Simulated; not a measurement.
Reactions of `C=C[CH2][InH][Cl]`.

Isolated molecules relaxed with PBE0-D4/def2-TZVP; ΔE leaves out vibrations. CBS: MP2 limit from def2 TZ/QZ plus the TZ coupled-cluster correction, frozen cores. This one scheme is used for every species. DFT in def2-TZVPP. B3LYP here is the variant with VWN-RPA as its local correlation; programs differ in this. def2 core potentials past Kr. For Ge, I, In outer-core shells are correlated without core-valence functions, which leaves a few kJ/mol of doubt a bond. Scalar relativity is left out up to krypton. Each species was taken in one conformer, which may not be the lowest.

```tsv
reaction	CCSD(T)/CBS(def2) (kJ/mol)
`C=C[CH2][InH][Cl]` + `N=C=O` → `O=C=[N][InH][Cl]` + `C=CC`	?
`C=C[CH2][InH][Cl]` + `OB(O)O` → `C=CCOB(O)O` + `[Cl][InH2]`	?
`C=C[CH2][InH][Cl]` + `CCO` → `CC[O][InH][Cl]` + `C=CC`	-46
`C=C[CH2][InH][Cl]` + GeH₄ → `[Cl][InH][GeH3]` + `C=CC`	-65
`C=C[CH2][InH][Cl]` + HCl → `[Cl][InH][Cl]` + `C=CC`	-124
`C=C[CH2][InH][Cl]` + `F[SiH2]F` → `C=CC[SiH](F)F` + `[Cl][InH2]`	-13
`C=C[CH2][InH][Cl]` + `OB(F)F` → `[OH][InH][Cl]` + `C=CCB(F)F`	77
`C=C[CH2][InH][Cl]` + `C=CCC` → `C=[CH][InH][Cl]` + `C=CCCC`	9
`C=C[CH2][InH][Cl]` + `CB(F)I` → `[Cl][InH][I]` + `C=CCB(C)F`	-93
`C=C[CH2][InH][Cl]` + `Cl[SiH2][NH][GeH3]` → `C=C[N]([GeH3])[SiH2]Cl` + `[CH3][InH][Cl]`	?
```

(1) Fill in the missing values. (An estimate is asked.)

Largest T1 diagnostic: 0.018, for `N=C=O`.

Results:

(1) The calculation gave: `C=C[CH2][InH][Cl]` + `N=C=O` → `O=C=[N][InH][Cl]` + `C=CC`: -76.5 kJ/mol; `C=C[CH2][InH][Cl]` + `OB(O)O` → `C=CCOB(O)O` + `[Cl][InH2]`: +86.1 kJ/mol; `C=C[CH2][InH][Cl]` + `Cl[SiH2][NH][GeH3]` → `C=C[N]([GeH3])[SiH2]Cl` + `[CH3][InH][Cl]`: +11.2 kJ/mol.

Wall-clock times of runs on species here (2 to 15 atoms): PBE0-D4/def2-TZVPP single point (27 runs), 0.2 to 15 s each on 2 to 4 threads, plus one NVIDIA H100 GPU for 2 of the runs; PBE0-D4/def2-TZVP vibrational analysis (22 runs), 1.5 s to 5.9 min each on 2 to 4 threads. They ran on various AMD EPYC, Arm Neoverse and Intel Xeon processors (where recorded). Some hosts and some GPUs were shared with other jobs. The program was a development build.
